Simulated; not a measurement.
Program: an electronic-structure code.

Input:

```yaml
crystal:
  lattice:
    - [7.14, 0.0, 0.0]
    - [-3.57, 6.183421, 0.0]
    - [0.0, 0.0, 14.9]
  atoms:
    - { symbol: Pt, position: [0.00518235, 0.00296796, 0.13270457] }
    - { symbol: S, position: [0.34044601, 0.16753247, 0.21181829] }
    - { symbol: S, position: [0.17178683, 0.33619256, 0.05244212] }
    - { symbol: Pt, position: [0.00519118, 0.50281659, 0.13270729] }
    - { symbol: S, position: [0.34044895, 0.67351523, 0.2118255] }
    - { symbol: S, position: [0.16739891, 0.83399898, 0.05060418] }
    - { symbol: Pt, position: [0.50510924, 0.00284828, 0.12880645] }
    - { symbol: S, position: [0.83447031, 0.16753459, 0.21180789] }
    - { symbol: S, position: [0.67398356, 0.34058173, 0.05062096] }
    - { symbol: Pt, position: [0.50500174, 0.50280627, 0.13270937] }
    - { symbol: S, position: [0.83845161, 0.66952408, 0.21311182] }
    - { symbol: S, position: [0.67398324, 0.833999, 0.0506132] }
    - { symbol: "N", position: [0.17195002, 0.33623176, 0.36023277] }
    - { symbol: H, position: [0.09568797, 0.18168432, 0.38466728] }
    - { symbol: H, position: [0.32655446, 0.41457529, 0.38464979] }
    - { symbol: H, position: [0.09365012, 0.41252931, 0.38463831] }
basis:
  ecutwfc: 420.0
kpoints:
  mp_grid: { grid: [2, 2, 1] }
hamiltonian:
  xc: pbesol
  pseudopotentials: { kind: paw, paw: { folder: soft_1 } }
scf:
  occupations: { method: fermi_dirac, width: 0.05 }
  lower_state_search: "off"
  max_iter: 99
neb:
  images: 5
  f_tol: 0.05
  initial_path: idpp
  max_iterations: 8
  optimiser: fire
  final_atoms:
    - { symbol: Pt, position_ang: [-0.05598395, -0.05747469, 0.14400152] }
    - { symbol: S, position_ang: [0.2804849, 0.11321305, 0.22338811] }
    - { symbol: S, position_ang: [0.10986018, 0.27723746, 0.06447512] }
    - { symbol: Pt, position_ang: [-0.06143008, 0.43810871, 0.14421903] }
    - { symbol: S, position_ang: [0.26233336, 0.62912462, 0.22895942] }
    - { symbol: S, position_ang: [0.11099243, 0.77487704, 0.06442342] }
    - { symbol: Pt, position_ang: [0.44829099, -0.05097246, 0.1433361] }
    - { symbol: S, position_ang: [0.77761606, 0.10771419, 0.22508803] }
    - { symbol: S, position_ang: [0.62023821, 0.2675674, 0.05436504] }
    - { symbol: Pt, position_ang: [0.44244005, 0.4436859, 0.14149434] }
    - { symbol: S, position_ang: [0.77343088, 0.60644098, 0.22344036] }
    - { symbol: S, position_ang: [0.60922168, 0.77624004, 0.06392661] }
    - { symbol: "N", position_ang: [0.3275947, 0.56099577, 0.32756855] }
    - { symbol: H, position_ang: [0.16170641, 0.72415289, 0.27981439] }
    - { symbol: H, position_ang: [0.45627093, 0.53502214, 0.3210073] }
    - { symbol: H, position_ang: [0.3415507, 0.66173192, 0.37935171] }
  order_check: true
```

Run as:

```bash
$ dft run input.yaml --threads 2 --pin off --max-ram 5120MiB --backend cpu --events-out ev --progress --plain --runs-dir out
```

Problem. What happens when this is run?

Solution. The input was rejected before any iteration.

```
Error: 16 input errors — fix all and re-run
  1. invalid value for `neb.final_atoms`: atom 0 takes position alone, and under basis.gaussian position_ang alone
  2. invalid value for `neb.final_atoms`: atom 1 takes position alone, and under basis.gaussian position_ang alone
  3. invalid value for `neb.final_atoms`: atom 2 takes position alone, and under basis.gaussian position_ang alone
  4. invalid value for `neb.final_atoms`: atom 3 takes position alone, and under basis.gaussian position_ang alone
  5. invalid value for `neb.final_atoms`: atom 4 takes position alone, and under basis.gaussian position_ang alone
  6. invalid value for `neb.final_atoms`: atom 5 takes position alone, and under basis.gaussian position_ang alone
  7. invalid value for `neb.final_atoms`: atom 6 takes position alone, and under basis.gaussian position_ang alone
[...]
 14. invalid value for `neb.final_atoms`: atom 13 takes position alone, and under basis.gaussian position_ang alone
 15. invalid value for `neb.final_atoms`: atom 14 takes position alone, and under basis.gaussian position_ang alone
 16. invalid value for `neb.final_atoms`: atom 15 takes position alone, and under basis.gaussian position_ang alone
```

Time and hardware: the PBEsol path search behind this (16 atoms in its input) lasted 0.03 s of wall time on 2 threads of Arm Neoverse V1. The host was shared, and the program was a development build.
